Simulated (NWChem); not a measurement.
```csv
,SMILES,formula,geometry optimised at
A,[O]=[Mo]([F])([F])([F])[Cl],MoOClF3,PBE0/def2-SVP
B,[Br][Ge][F],"GeBrF, singlet",PBE-D3(BJ)/def2-SVP
C,F[C@H]1C=C(F)[SiH2]1,C3H4F2Si,PBE0/def2-SVP
D,B,BH3,PBE-D3(BJ)/def2-SVP
```

Rank by dipole moment, lowest first, as NWChem gives it at B3LYP/def2-SVP; def2 core potentials past Kr. Flexible species stand in one conformer each, which need not be the lowest.

D (0.00 D), A (0.60 D), C (1.29 D), B (2.22 D)
